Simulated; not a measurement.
All-electron atom: Bk IV in [Hg] 5f8 6p5.75 6f0.25 (fractional occupations, a model configuration). All-electron calculation, scalar-relativistic Kohn-Sham, LDA (Slater exchange, Perdew-Wang correlation), spin-polarised, spherical densities, point nucleus; open shells are filled with parallel spins first (spin-orbit coupling, left out, can overturn this in heavy ions). Program: a radial shooting solver on a logarithmic mesh with Libxc functionals.

Normalised radial functions P(r) = r R(r), r in bohr:

r,6s up
0.000517,0.0552
0.0007177,0.0678
0.0009963,0.0825
0.001383,0.0989
0.00192,0.1160
0.002665,0.1320
0.0037,0.1431
0.005136,0.1437
0.00713,0.1259
0.009897,0.0808
0.01374,0.0034
0.01907,-0.0983
0.02648,-0.1902
0.03675,-0.2075
0.05102,-0.0856
0.07083,0.1506
0.09832,0.3009
0.1365,0.1122
0.1895,-0.3060
0.263,-0.3493
0.3651,0.2295
0.5069,0.5941
0.7036,-0.0106
0.9768,-0.8832
1.356,-1.0130
1.882,-0.5498
2.613,-0.1532
3.627,-0.0194
5.035,-0.0009
6.99,0.0000
9.704,0.0000
13.47,0.0000

6s up: eigenvalue -85.947 eV, 5 radial nodes at r = 0.0139, 0.0580, 0.149, 0.327, 0.701 bohr, <r> = 1.30 bohr, 90 % of the charge inside 1.85 bohr.

Cost: the calculation behind this took 0.45 s on one thread (processor not recorded).
